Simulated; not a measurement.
Species: bisanthene `c1cc2cc3cccc4c5cccc6cc7cccc8c(c1)c2c(c34)c(c78)c65`, charge 0, gas phase. Level: PBE0-D3(BJ)/def2-SVP // PBE-D3(BJ)/def2-SVP.  1 Ha = 627.51 kcal/mol.

```tsv
state	geometry	total energy (Ha)	<S²>
restricted singlet	restricted singlet	-1073.56211	0.00
broken-symmetry singlet	restricted singlet	-1073.56283	0.38
triplet	triplet	-1073.54516	2.08
```

Q: How much does spin polarisation lower the singlet? Give singlet minus triplet from the broken-symmetry energy, then after Yamaguchi's approximate spin projection, and say which state lies lower.

A: Restricted minus broken-symmetry singlet: 0.5 kcal/mol. Broken-symmetry singlet minus triplet: -11.09 kcal/mol. The projection scales this by <S²>T / (<S²>T − <S²>BS) = 2.08 / 1.70 = 1.22, which gives -13.5 kcal/mol, so the singlet lies lower at this level. The projection assumes that the triplet alone contaminates the singlet, and the two geometries differ; the broken-symmetry state wasn't relaxed, which puts the singlet too high.
